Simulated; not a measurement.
The radon ion Rn+, configuration [Hg] 6p5.

All-electron calculation, scalar-relativistic Kohn-Sham, BLYP, spin-polarised, spherical densities, finite nucleus; open shells are filled with parallel spins first (spin-orbit coupling, left out, can overturn this in heavy ions); Fermi nuclear charge, rms radius 5.6915 fm. Program: a radial shooting solver on a logarithmic mesh with Libxc functionals.

Energy parts (eV):
| part | energy |
|---|---|
| total | -640776.34 |
| kinetic | 734259.71 |
| electron-nucleus | -1606372.39 |
| Hartree | 242772.04 |
| exchange-correlation | -11435.70 |

Orbitals (lengths in bohr, moments of r in powers of bohr; <r^-3> diverges for s and p1/2):
orbital  occ.  eigenvalue (eV)       <r^4>      <r>  <r^-3>
1s up       1        -98569.92   2.784e-07  0.01504       -
1s down     1        -98569.90   2.784e-07  0.01504       -
2s up       1        -17959.01  0.00003935  0.06326       -
2s down     1        -17959.00  0.00003935  0.06326       -
2p up       3        -15237.27  0.00003375  0.05799   35850
2p down     3        -15237.25  0.00003375  0.05799   35850
3s up       1        -4411.399    0.001400   0.1632       -
3s down     1        -4411.385    0.001400   0.1632       -
3p up       3        -3641.403    0.001598   0.1660    8470
3p down     3        -3641.387    0.001598   0.1660    8470
3d up       5        -2901.713    0.001228   0.1506   995.3
3d down     5        -2901.698    0.001228   0.1506   995.3
4s up       1        -1058.349     0.02957   0.3567       -
4s down     1        -1058.325     0.02957   0.3567       -
4p up       3        -806.1271     0.04013   0.3817    2141
4p down     3        -806.1022     0.04013   0.3817    2141
4d up       5        -528.4927     0.05228   0.3988   225.5
4d down     5        -528.4650     0.05228   0.3988   225.5
4f up       7        -225.8708     0.07193   0.4072   47.99
4f down     7        -225.8404     0.07191   0.4072   47.99
5s up       1        -210.6669      0.6200   0.7687       -
5s down     1        -210.6017      0.6199   0.7687       -
5p up       3        -136.9592       1.057   0.8705   446.7
5p down     3        -136.8959       1.055   0.8704   446.8
5d up       5         -55.4385       2.802    1.076   34.50
5d down     5         -55.3183       2.772    1.075   34.60
6s up       1         -30.8448       21.20    1.837       -
6s down     1         -30.3206       21.15    1.834       -
6p up       3         -16.0395       60.87    2.350   53.14
6p down     2         -15.4702       63.07    2.363   52.90

The highest occupied level is 6p down at -15.470 eV. Summed over all electrons, <r^2> = 65.10 bohr^2, which gives a Langevin (diamagnetic) susceptibility term of -51.6 x 10^-6 cm^3/mol.

The run behind this took 0.41 s of wall time on one thread (processor not recorded).
